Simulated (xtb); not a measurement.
Relaxation of F3OSi (intended: SMILES [O][Si](F)(F)F; every atom displaced at random, sigma 0.20 A). Method: GFN2-xTB in xtb 6.7.1.

```bash
xtb start.xyz --gfn 2 --chrg 0 --uhf 1 --ohess vtight --cycles 600 --iterations 500
```

```xyz
5

O      0.199013     1.380585    -0.978476
Si    -0.035671    -0.056375    -0.228932
F     -1.500528    -0.381741     0.316840
F      0.851863     0.365368     1.552314
F      0.485413    -1.307780    -0.661840
```

Output:

```
   -------------------------------------------------
          |                Calculation Setup                |
           -------------------------------------------------

          program call               : xtb start.xyz --gfn 2 --chrg 0 --uhf 1 --ohess vtight --cycles 600 --iterations 500
          coordinate file            : start.xyz


           -------------------------------------------------
          |                 G F N 2 - x T B                 |
           -------------------------------------------------

        Reference                      10.1021/acs.jctc.8b01176
      * Hamiltonian:
        H0-scaling (s, p, d)           1.850000    2.230000    2.230000
        zeta-weighting                 0.500000
      * Dispersion:
        s8                             2.700000
        a1                             0.520000
        a2                             5.000000
        s9                             5.000000
      * Repulsion:
        kExp                           1.500000    1.000000
        rExp                           1.000000
      * Coulomb:
        alpha                          2.000000
        third order                    shell-resolved
        anisotropic                    true
        a3                             3.000000
        a5                             4.000000
        cn-shift                       1.200000
        cn-exp                         4.000000
        max-rad                        5.000000


          ...................................................
          :                      SETUP                      :
          :.................................................:
          :  # basis functions                  26          :
          :  # atomic orbitals                  25          :
          :  # shells                           11          :
          :  # electrons                        31          :
          :  max. iterations                   500          :
          :  Hamiltonian                  GFN2-xTB          :
          :  restarted?                      false          :
          :  GBSA solvation                  false          :
          :  PC potential                    false          :
          :  electronic temp.          300.0000000     K    :
          :  accuracy                    1.0000000          :
          :  -> integral cutoff          0.2500000E+02      :
          :  -> integral neglect         0.1000000E-07      :
          :  -> SCF convergence          0.1000000E-05 Eh   :
          :  -> wf. convergence          0.1000000E-03 e    :
          :  Broyden damping             0.4000000          :
          :  net charge                          0          :
          :  unpaired electrons                  1          :
          ...................................................

 iter      E             dE          RMSdq      gap      omega  full diag
   1    -20.0389026 -0.200389E+02  0.955E+00    9.92       0.0  T
   2    -19.9233161  0.115587E+00  0.745E+00    7.35       1.0  T
   3    -20.0236398 -0.100324E+00  0.698E+00    7.38       1.0  T
   4    -20.0399659 -0.163261E-01  0.426E+00    7.59       1.0  T
   5    -20.0104003  0.295656E-01  0.401E+00    7.76       1.0  T
   6    -20.0740479 -0.636475E-01  0.299E+00    7.92       1.0  T
   7    -20.0556965  0.183514E-01  0.326E+00    7.91       1.0  T
   8    -20.0837442 -0.280478E-01  0.261E+00    7.96       1.0  T
   9    -20.0991242 -0.153799E-01  0.192E+00    8.09       1.0  T
  10    -20.1081845 -0.906034E-02  0.140E+00    8.09       1.0  T
  11    -20.1122257 -0.404116E-02  0.115E+00    8.06       1.0  T
  12    -20.1153023 -0.307667E-02  0.118E+00    8.08       1.0  T
  13    -20.1170312 -0.172890E-02  0.668E-01    8.10       1.0  T
  14    -20.1171685 -0.137268E-03  0.485E-01    8.11       1.0  T
  15    -20.1170208  0.147730E-03  0.324E-01    8.12       1.0  T
  16    -20.1171871 -0.166281E-03  0.122E-01    8.13       1.0  T
  17    -20.1172265 -0.394719E-04  0.374E-02    8.13       1.2  T
  18    -20.1172065  0.200416E-04  0.602E-02    8.13       1.0  T
  19    -20.1172263 -0.198398E-04  0.145E-02    8.13       3.1  T
  20    -20.1172275 -0.117011E-05  0.710E-03    8.13       6.3  T
  21    -20.1172277 -0.234629E-06  0.583E-03    8.13       7.7  T
  22    -20.1172277  0.588753E-08  0.437E-03    8.13      10.2  T
  23    -20.1172277 -0.112000E-07  0.485E-04    8.13      92.2  T
  24    -20.1172277  0.638174E-10  0.164E-04    8.13     273.4  T

   *** convergence criteria satisfied after 24 iterations ***

         #    Occupation            Energy/Eh            Energy/eV
      -------------------------------------------------------------
         1        2.0000           -0.9851890             -26.8084
       ...           ...                  ...                  ...
        10        2.0000           -0.5677975             -15.4506
        11        2.0000           -0.5594151             -15.2225
[...]
        25                          0.9350382              25.4437
      -------------------------------------------------------------
                  HL-Gap            0.4067205 Eh           11.0674 eV
             Fermi-level           -0.4440354 Eh          -12.0828 eV

     #   Z          covCN         q      C6AA      α(0)
     1   8 O        0.771    -0.192    17.967     5.681
     2  14 Si       2.886     0.713   163.934    28.069
     3   9 F        0.705    -0.174    10.978     3.912
     4   9 F        0.705    -0.174    10.979     3.912
     5   9 F        0.705    -0.174    10.979     3.912

 Mol. C6AA /au·bohr⁶  :        679.746735
 Mol. C8AA /au·bohr⁸  :      26658.286806
 Mol. α(0) /au        :         45.487619


Wiberg/Mayer (AO) data.
largest (>0.10) Wiberg bond orders for each atom

 ---------------------------------------------------------------------------
     #   Z sym  total        # sym  WBO       # sym  WBO       # sym  WBO
 ---------------------------------------------------------------------------
     1   8 O    1.598 --     2 Si   1.378
     2  14 Si   4.596 --     1 O    1.378     5 F    1.073     4 F    1.073
                             3 F    1.073
     3   9 F    1.234 --     2 Si   1.073
     4   9 F    1.233 --     2 Si   1.073
     5   9 F    1.234 --     2 Si   1.073
 ---------------------------------------------------------------------------

Topologies differ in total number of bonds
Writing topology from bond orders to xtbtopo.mol

molecular dipole:
                 x           y           z       tot (Debye)
 q only:        0.005       0.042      -0.033
   full:       -0.005      -0.050       0.038       0.160
molecular quadrupole (traceless):
                xx          xy          yy          xz          yz          zz
 q only:        0.216      -0.046      -0.192       0.036       0.318      -0.024
  q+dip:        0.214      -0.045      -0.190       0.036       0.314      -0.024
   full:        0.609      -0.131      -0.541       0.102       0.893      -0.068

           -------------------------------------------------
          |                Geometry Summary                 |
           -------------------------------------------------

      molecular mass/u    :      101.0801131
   center of mass at/Å    :       -0.0038216      -0.0335990       0.0258109
  moments of inertia/u·Å² :        0.1208436E+03   0.1212800E+03   0.1213132E+03
rotational constants/cm⁻¹ :        0.1394996E+00   0.1389976E+00   0.1389596E+00

 * 3 selected distances

     #   Z          #   Z                                           value/Å
     2  14 Si       3   9 F                                       1.5873611 (max)
     2  14 Si       4   9 F                                       1.5872274
     2  14 Si       5   9 F                                       1.5870699 (min)

 * 1 distinct bonds (by element types)

   Z      Z             #   av. dist./Å        max./Å        min./Å
   9 F   14 Si          3     1.5872195     1.5873611     1.5870699

           -------------------------------------------------
          |               Frequency Printout                |
           -------------------------------------------------
 projected vibrational frequencies (cm⁻¹)
eigval :       -0.00    -0.00    -0.00    -0.00     0.00     0.00
eigval :      120.21   120.50   235.27   235.44   264.25   764.60
eigval :      836.48   837.20  1037.77
 reduced masses (amu)
   1: 19.86   2: 19.23   3: 19.65   4: 20.22   5: 19.58   6: 19.42   7: 18.23   8: 18.23
   9: 21.17  10: 21.17  11: 21.07  12: 19.29  13: 22.71  14: 22.71  15: 20.67
 IR intensities (km·mol⁻¹)
   1:  0.00   2:  0.00   3:  0.01   4:  0.00   5:  0.00   6:  0.00   7:  0.16   8:  0.14
   9: 27.95  10: 28.68  11: 37.79  12:  2.88  13: 18.45  14: 18.82  15:  1.61
 Raman intensities (Ä⁴*amu⁻¹)
   1:  0.00   2:  0.00   3:  0.00   4:  0.00   5:  0.00   6:  0.00   7:  0.00   8:  0.00
   9:  0.00  10:  0.00  11:  0.00  12:  0.00  13:  0.00  14:  0.00  15:  0.00
 output can be read by thermo (or use thermo option).
 writing <g98.out> molden fake output.
 recommended (thermochemical) frequency scaling factor: 1.0
           -------------------------------------------------
Refinement of some symmetry elements was terminated before convergence was reached.
Some symmetry elements may remain unidentified.
Molecule has the following symmetry elements: (C3) 3*(sigma)
It seems to be the C3v point group
          |             Thermodynamic Functions             |
           -------------------------------------------------

c3v symmetry found (for desy threshold:  0.10E+00) used in thermo

          ...................................................
          :                      SETUP                      :
          :.................................................:
          :  # frequencies                           9      :
          :  # imaginary freq.                       0      :
          :  linear?                             false      :
          :  only rotor calc.                    false      :
          :  symmetry                              c3v      :
          :  rotational number                       3      :
          :  scaling factor                  1.0000000      :
          :  rotor cutoff                   50.0000000 cm⁻¹ :
          :  imag. cutoff                  -20.0000000 cm⁻¹ :
          :.................................................:

    mode    ω/cm⁻¹     T·S(HO)/kcal·mol⁻¹    T·S(FR)/kcal·mol⁻¹   T·S(vib)
   ------------------------------------------------------------------------
       1    120.21    -0.92337 ( 97.09%)    -0.79634 (  2.91%)    -0.91968
       2    120.50    -0.92199 ( 97.12%)    -0.79563 (  2.88%)    -0.91835
       3    235.27    -0.54810 ( 99.80%)    -0.59758 (  0.20%)    -0.54820
       4    235.44    -0.54771 ( 99.80%)    -0.59736 (  0.20%)    -0.54781
       5    264.25    -0.48703 ( 99.87%)    -0.56319 (  0.13%)    -0.48713
   ------------------------------------------------------------------------

   temp. (K)  partition function   enthalpy   heat capacity  entropy
                                   cal/mol     cal/K/mol   cal/K/mol   J/K/mol
 298.15  VIB   16.6                 1965.557     11.351     12.152
         ROT  0.340E+05              888.752      2.981     23.713
         INT  0.564E+06             2854.309     14.331     35.866
         TR   0.983E+27             1481.254      4.968     39.732
         TOT                        4335.5630    19.2996    75.5976   316.3003

       T/K    H(0)-H(T)+PV         H(T)/Eh          T*S/Eh         G(T)/Eh
   ------------------------------------------------------------------------
    298.15    0.690916E-02    0.170509E-01    0.359189E-01   -0.188679E-01
   ------------------------------------------------------------------------

         :::::::::::::::::::::::::::::::::::::::::::::::::::::
         ::                  THERMODYNAMIC                  ::
         :::::::::::::::::::::::::::::::::::::::::::::::::::::
         :: total free energy         -20.109767117961 Eh   ::
         ::.................................................::
         :: total energy              -20.090899197129 Eh   ::
         :: zero point energy           0.010141775042 Eh   ::
         :: G(RRHO) w/o ZPVE           -0.029009695873 Eh   ::
         :: G(RRHO) contrib.           -0.018867920831 Eh   ::
         :::::::::::::::::::::::::::::::::::::::::::::::::::::

optimized geometry written to: xtbopt.xyz


           -------------------------------------------------
          | TOTAL ENERGY              -20.090899197129 Eh   |
          | TOTAL ENTHALPY            -20.073848262661 Eh   |
          | TOTAL FREE ENERGY         -20.109767117961 Eh   |
          | GRADIENT NORM               0.000169209499 Eh/α |
          | HOMO-LUMO GAP              11.067428564794 eV   |
           -------------------------------------------------
```

Outcome: the intended bonds are there; minimum. This xTB method has no spin polarisation; the multiplicity only sets the occupations. Bonds are judged by distance (1.2 times the sum of covalent radii, 1.32 for bridging hydrogen, 1.5 where pieces are held stiffly; atoms across a flat four-ring of two O, N, S or halogen bridges, and doubly bridged s-block atoms, are not joined).
